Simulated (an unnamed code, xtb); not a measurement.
**Isomers of C4H5Cl2F in order of energy**

9 gas-phase structures of C4H5Cl2F, from a drawn sample of its isomers (lower ones may exist). Each was relaxed with GFN2-xTB; where two conformers were screened, the lower at r2SCAN-D4/def2-SVP is listed:

A. `C=C(F)C(C)(Cl)Cl`, a singlet
B. `F[C@@H]1C[C@@H]1C(Cl)Cl`, a singlet
C. `C[C@](F)(Cl)/C=C/Cl`, a singlet
D. `C=C(F)CC(Cl)Cl`, a singlet
E. `C=C(C)C(F)(Cl)Cl`, a singlet
F. `C=C(Cl)C[C@H](F)Cl`, a singlet
G. `FC/C(Cl)=C/CCl`, a singlet
H. `C/C(=C/F)C(Cl)Cl`, a singlet
I. `C/C(=C\F)C(Cl)Cl`, a singlet

Make a reasoned guess at their ranking by r2SCAN-D4/def2-SVP single-point energy.

Calculated order at r2SCAN-D4/def2-SVP: C (0.0), F (2.3), E (2.5), I (4.2), D (4.5), H (4.6), A (5.0), G (6.0), B (12.7) kcal/mol. Less than 1 kcal/mol parts F and E; I and D; D and H; H and A, so the order within those pairs means little.

Energies above the lowest of each column, in kcal/mol; the last columns are at B3LYP/def2-SVP geometries and were run for some of them only (a dash: not run or not comparable):

```json
{"structure": "C", "GFN2-xTB": "0.0", "HF/STO-3G": "0.0", "r2SCAN-D4/def2-SVP": "0.0", "B3LYP/def2-SVP": "0.0", "CCSD(T)/def2-SVP + ΔMP2/def2-TZVPP": "0.0"}
{"structure": "F", "GFN2-xTB": "2.0", "HF/STO-3G": "1.6", "r2SCAN-D4/def2-SVP": "2.3", "B3LYP/def2-SVP": "2.0", "CCSD(T)/def2-SVP + ΔMP2/def2-TZVPP": "0.7"}
{"structure": "E", "GFN2-xTB": "4.1", "HF/STO-3G": "2.5", "r2SCAN-D4/def2-SVP": "2.5", "B3LYP/def2-SVP": "3.9", "CCSD(T)/def2-SVP + ΔMP2/def2-TZVPP": "3.8"}
{"structure": "I", "GFN2-xTB": "3.5", "HF/STO-3G": "1.6", "r2SCAN-D4/def2-SVP": "4.2", "B3LYP/def2-SVP": "4.3", "CCSD(T)/def2-SVP + ΔMP2/def2-TZVPP": "4.3"}
{"structure": "D", "GFN2-xTB": "4.6", "HF/STO-3G": "3.7", "r2SCAN-D4/def2-SVP": "4.5", "B3LYP/def2-SVP": "3.8", "CCSD(T)/def2-SVP + ΔMP2/def2-TZVPP": "3.0"}
{"structure": "H", "GFN2-xTB": "2.2", "HF/STO-3G": "1.4", "r2SCAN-D4/def2-SVP": "4.6", "B3LYP/def2-SVP": "4.6", "CCSD(T)/def2-SVP + ΔMP2/def2-TZVPP": "–"}
{"structure": "A", "GFN2-xTB": "3.0", "HF/STO-3G": "5.2", "r2SCAN-D4/def2-SVP": "5.0", "B3LYP/def2-SVP": "–", "CCSD(T)/def2-SVP + ΔMP2/def2-TZVPP": "–"}
{"structure": "G", "GFN2-xTB": "2.0", "HF/STO-3G": "3.7", "r2SCAN-D4/def2-SVP": "6.0", "B3LYP/def2-SVP": "–", "CCSD(T)/def2-SVP + ΔMP2/def2-TZVPP": "–"}
{"structure": "B", "GFN2-xTB": "3.6", "HF/STO-3G": "3.9", "r2SCAN-D4/def2-SVP": "12.7", "B3LYP/def2-SVP": "–", "CCSD(T)/def2-SVP + ΔMP2/def2-TZVPP": "–"}
```

Every level run on C puts it lowest or level with the lowest. CCSD(T)/def2-SVP + ΔMP2/def2-TZVPP orders those it was run on as C (0.0), F (0.7), D (3.0), E (3.8), I (4.3) kcal/mol. Less than 1 kcal/mol parts C and F; D and E; E and I, so the order within those pairs means little. Some further structures that were screened fall inside this span and aren't listed. Flexible structures stand in one conformer each, not always the lowest. Frequencies (GFN2-xTB) were run for C, D, E, F, I alone. ΔMP2 is the change of the MP2 energy from the smaller to the larger basis.

Over these structures GFN2-xTB departs from r2SCAN-D4/def2-SVP by 2.2 kcal/mol on average once a common shift is removed. The r2SCAN-D4/def2-SVP energy: about 1.9 s on a shared host (unnamed code, xtb 6.7.1).

Hardware for the timed runs behind this: 4 threads of Arm Neoverse V1. The machines were shared, and the unnamed code was a development build.
